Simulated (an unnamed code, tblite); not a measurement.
Breaking a bond: Cr(Cp)2, C₁₀H₁₀Cr, triplet. The C2–H21 bond (C2 also carries C, C, Cr; H21 carries nothing else) is pulled apart rigidly from the PBE0/def2-SVP optimised geometry.

UKS-B3LYP = unnamed code with unrestricted B3LYP/def2-SVP; UKS-PBE = unrestricted PBE/def2-SVP run with the unnamed code; GFN2-xTB, 300 K electronic temperature (tblite); UKS-PBE0 = unrestricted PBE0/def2-SVP (unnamed code).

Energies are in mEh, each relative to the lowest point of its own curve near equilibrium.

```json
[
 {"R / Å": "0.89", "UKS-B3LYP": "39.1", "UKS-PBE": "41.3", "GFN2-xTB": "33.7", "UKS-PBE0": "39.6"},
 {"R / Å": "0.95", "UKS-B3LYP": "16.8", "UKS-PBE": "18.3", "GFN2-xTB": "?", "UKS-PBE0": "17.1"},
 {"R / Å": "1.03", "UKS-B3LYP": "2.6", "UKS-PBE": "3.2", "GFN2-xTB": "1.6", "UKS-PBE0": "2.6"},
 {"R / Å": "1.06", "UKS-B3LYP": "0.6", "UKS-PBE": "?", "GFN2-xTB": "?", "UKS-PBE0": "0.6"},
 {"R / Å": "1.09", "UKS-B3LYP": "0.0", "UKS-PBE": "0.0", "GFN2-xTB": "0.0", "UKS-PBE0": "0.0"},
 {"R / Å": "1.13", "UKS-B3LYP": "1.0", "UKS-PBE": "?", "GFN2-xTB": "1.3", "UKS-PBE0": "1.0"},
 {"R / Å": "1.17", "UKS-B3LYP": "3.6", "UKS-PBE": "?", "GFN2-xTB": "4.0", "UKS-PBE0": "3.7"},
 {"R / Å": "1.25", "UKS-B3LYP": "12.6", "UKS-PBE": "?", "GFN2-xTB": "12.4", "UKS-PBE0": "12.9"},
 {"R / Å": "1.32", "UKS-B3LYP": "23.1", "UKS-PBE": "20.9", "GFN2-xTB": "21.7", "UKS-PBE0": "23.6"},
 {"R / Å": "1.45", "UKS-B3LYP": "45.9", "UKS-PBE": "42.5", "GFN2-xTB": "41.1", "UKS-PBE0": "47.1"},
 {"R / Å": "1.57", "UKS-B3LYP": "68.3", "UKS-PBE": "63.8", "GFN2-xTB": "60.2", "UKS-PBE0": "70.2"},
 {"R / Å": "1.80", "UKS-B3LYP": "109.2", "UKS-PBE": "102.2", "GFN2-xTB": "95.3", "UKS-PBE0": "112.8"},
 {"R / Å": "2.02", "UKS-B3LYP": "141.0", "UKS-PBE": "130.3", "GFN2-xTB": "123.6", "UKS-PBE0": "146.2"},
 {"R / Å": "2.27", "UKS-B3LYP": "157.7", "UKS-PBE": "149.1", "GFN2-xTB": "147.9", "UKS-PBE0": "161.1"},
 {"R / Å": "2.65", "UKS-B3LYP": "165.8", "UKS-PBE": "161.3", "GFN2-xTB": "172.2", "UKS-PBE0": "167.0"},
 {"R / Å": "3.20", "UKS-B3LYP": "170.5", "UKS-PBE": "166.5", "GFN2-xTB": "188.8", "UKS-PBE0": "170.0"}
]
```

Task: Some entries are withheld; supply them.

Result: 
- 0.95, GFN2-xTB: 13.5
- 1.06, UKS-PBE: 0.9
- 1.06, GFN2-xTB: 0.2
- 1.13, UKS-PBE: 0.6
- 1.17, UKS-PBE: 2.8
- 1.25, UKS-PBE: 11.0

The unrestricted determinant behind UKS-B3LYP, UKS-PBE0 is spin-contaminated at 2.02 to 3.20 Å (<S²> up to 3.1, against 2.00 for a pure triplet). The unrestricted determinant behind UKS-PBE is spin-contaminated at 2.02 to 3.20 Å (<S²> up to 3.0, against 2.00 for a pure triplet). The unrestricted solution behind UKS-PBE0 changes between 2.02 and 2.27 Å, which can leave a kink.
